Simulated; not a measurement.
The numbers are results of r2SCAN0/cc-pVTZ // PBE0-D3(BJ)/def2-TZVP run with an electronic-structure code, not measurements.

Input:
```yaml
crystal:
  periodic: [false, false, false]
  atoms:
    - { symbol: Al, position_ang: [-0.938137, 0.047977, 0.004568] }
    - { symbol: Si, position_ang: [1.240745, -0.976648, -0.013989] }
    - { symbol: Cl, position_ang: [2.880684, 0.276173, -0.006921] }
    - { symbol: H, position_ang: [-1.039405, 1.627061, 0.02909] }
    - { symbol: H, position_ang: [-2.143887, -0.974563, -0.012748] }
basis:
  gaussian: { orbitals: cc-pVTZ }
hamiltonian:
  xc: r2scan0
magnetization:
  spin_polarized: true
  initial_magnetization: 2
```

Output:

```
WARN dft: RAYON_NUM_THREADS=2 ignored (pool sized by the plan → 2); use --threads N
Functional definition: r2SCAN0
988 factors; their error is unknown
mean field evaluation 1: about -27026.5551 eV, gradient 8.2e0 eV
mean field evaluation 2: about -27026.9697 eV, gradient 5.0e0 eV
mean field evaluation 4: about -27027.1533 eV, gradient 5.5e-1 eV
mean field evaluation 8: about -27027.2840 eV, gradient 6.1e-2 eV
mean field evaluation 16: about -27027.2841 eV, gradient 9.9e-5 eV
mean field -27027.28409968 eV, -993.2343709122 hartree, gradient 4.6e-5 eV, S^2 2.012365; 0 other end points of the search recorded, 0 dependent functions left out
reference -27027.28411228 eV, -993.2343713751 hartree; 24, 22 occupied and 106, 108 virtual orbitals, 988 factors
Total energy: -27027.28411228 eV, -993.2343713751 hartree
```
